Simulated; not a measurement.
The mean radii <r> (bohr) of the occupied orbitals of an atom or ion are listed with their occupations. All-electron calculation, scalar-relativistic Kohn-Sham, exchange-only B88, spin-polarised, spherical densities, point nucleus. Program: a radial shooting solver on a logarithmic mesh with Libxc functionals.

orbital  occ.      <r>
1s up       1  0.01176
1s down     1  0.01176
2s up       1  0.04937
2s down     1  0.04937
2p up       3  0.04751
2p down     3  0.04751
3s up       1   0.1278
3s down     1   0.1278
3p up       3   0.1346
3p down     3   0.1346
3d up       5   0.1231
3d down     5   0.1231
4s up       1   0.2743
4s down     1   0.2743
4p up       3   0.3003
4p down     3   0.3003
4d up       5   0.3102
4d down     5   0.3102
4f up       7   0.2995
4f down     7   0.2995
5s up       1   0.5552
5s down     1   0.5551
5p up       3   0.6324
5p down     3   0.6320
5d up       5   0.7304
5d down     5   0.7290
6s up       1    1.216
6s down     1    1.214
6p up       3    1.527
6p down     1    1.536
5f up       7    1.047
5f down     6    1.041
7s up       1    2.991
7s down     1    3.030
6f up       2    10.23

Name the element and its charge. Open shells, if any, are filled with parallel spins first.

Answer. Z = 101, mendelevium, charge 0: Md in [Hg] 5f13 6p4 7s2 6f2. The 1s radius gives Z: for a bare nucleus <r> = (2 gamma + 1)/(2Z) with gamma = sqrt(1 - (Z/c)^2), 0.01164 bohr for Z = 101, and screening makes it slightly larger (0.01176 here). The occupations add up to 101, and the charge is Z minus that.

The run behind this took 0.61 s of wall time on one thread of Arm Neoverse N1. The host was shared with other jobs, which can slow a run.
